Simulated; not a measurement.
Reactions of CH₇AlFNSi (`N[SiH](F)[CH2][AlH2]`).

Gas-phase electronic energies from the program, PBE0-D4/def2-TZVP geometries. CCSD(T)/CBS adds triple-zeta CCSD(T) − MP2 to the extrapolated MP2 energy (def2 sets, frozen cores). This one scheme is used for every species. def2 core potentials past Kr. For Br, Ge, Sn outer-core shells are correlated without core-valence functions, which leaves a few kJ/mol of doubt a bond. Scalar relativity is left out up to krypton. One conformer a species, not always the lowest. Close contacts that the SMILES don't draw, and that count in the energies: Al···F 2.03 Å in `N[SiH](F)[CH2][AlH2]`.

```csv
reaction,HF/CBS(def2) (kJ/mol),MP2/CBS(def2) (kJ/mol),CCSD(T)/CBS(def2) (kJ/mol)
`N[SiH](F)[CH2][AlH2]` + `SCOBCl` → `N[SiH](F)BCl` + `[AlH2][CH2]OCS`,300,320,307
`N[SiH](F)[CH2][AlH2]` + `CO[SiH](N)O` → `N[Si@H](F)O[Si@@H](N)O` + `C[CH2][AlH2]`,-156,-136,-133
`N[SiH](F)[CH2][AlH2]` + `[CH3][GeH3]` → `[AlH2][CH2][CH2][GeH3]` + `N[SiH2]F`,96,111,110
`N[SiH](F)[CH2][AlH2]` + H–F → `N[SiH](F)CF` + `[AlH3]`,116,179,164
`N[SiH](F)[CH2][AlH2]` + `N[SiH](O)S` → `N[Si@H](F)S[Si@@H](N)O` + `[CH3][AlH2]`,-35,-41,-37
`N[SiH](F)[CH2][AlH2]` + HCl → `N[SiH](F)CCl` + `[AlH3]`,92,124,120
`N[SiH](F)[CH2][AlH2]` + `CN[SiH](N)F` → `N[Si@H](F)N[Si@H](N)F` + `C[CH2][AlH2]`,-72,-60,-58
`N[SiH](F)[CH2][AlH2]` + `CBr` → `[AlH2][CH2]CBr` + `N[SiH2]F`,72,88,87
`N[SiH](F)[CH2][AlH2]` + `N[SiH](N)F` → `N[Si@H](F)N[Si@H](N)F` + `[CH3][AlH2]`,-53,-35,-35
`N[SiH](F)[CH2][AlH2]` + `OB[O][SnH3]` → `N[SiH](F)[O][SnH3]` + `OB[CH2][AlH2]`,10,27,27
```

Largest T1 diagnostic: 0.014, for `OB[O][SnH3]`.

Wall-clock times of runs on species here (2 to 14 atoms): PBE0-D4/def2-TZVP relaxation (26 runs), 0.65 to 91 s each on 2 to 4 threads, plus one NVIDIA H100 GPU for 4 of the runs; PBE0-D4/def2-TZVP vibrational analysis (14 runs), 1.2 s to 2.9 min each on 2 to 4 threads. They ran on various AMD EPYC, Arm Neoverse and Intel Xeon processors (where recorded). Some hosts and some GPUs were shared, so the times are rough. The program was a development build.
